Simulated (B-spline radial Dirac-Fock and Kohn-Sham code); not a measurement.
## Compton profile of Md⁵⁷⁺

System: mendelevium as Md⁵⁷⁺, [Kr] 4d8.

These are calculated numbers from a radial finite-basis atomic code; the model is the impulse approximation on relativistic Hartree-Fock (Dirac-Fock) wave functions, averaged over the configuration. pz is in atomic units of momentum; subshell profiles are per electron, for a selection of subshells; open shells are spread over both j values by their weights.

```
  pz  J total  J 3p3/2  J 4p1/2  J 4d5/2
   0    1.531   0.0330   0.0556   0.0452
0.58    1.528   0.0330   0.0556   0.0452
0.77    1.525   0.0330   0.0556   0.0452
   1    1.521   0.0330   0.0556   0.0452
 1.4    1.512   0.0330   0.0555   0.0452
 1.9    1.497   0.0330   0.0553   0.0452
 2.5    1.471   0.0329   0.0546   0.0452
 3.3    1.426   0.0328   0.0530   0.0450
 4.4    1.342   0.0324   0.0487   0.0442
   6    1.183   0.0312   0.0385   0.0407
   8   0.9604   0.0283   0.0235   0.0318
  11   0.6786   0.0216  0.00868   0.0156
  14   0.5015   0.0142  0.00509  0.00589
  19   0.3319  0.00541  0.00454  0.00276
  26   0.1924  0.00174  0.00171  0.00233
```

J(0) = 1.531. The 4p3/2 subshell gives the largest part, 16 %.

Mean momentum ⟨p⟩ by subshell (a.u.): 1s1/2 135, 2s1/2 47.9, 2p1/2 61.5, 2p3/2 46.2, 3s1/2 23.5, 3p1/2 27.9, 3p3/2 23.4, 3d3/2 28.0, 3d5/2 26.7, 4s1/2 13.9, 4p1/2 15.6, 4p3/2 14.0, 4d3/2 15.8, 4d5/2 15.3.
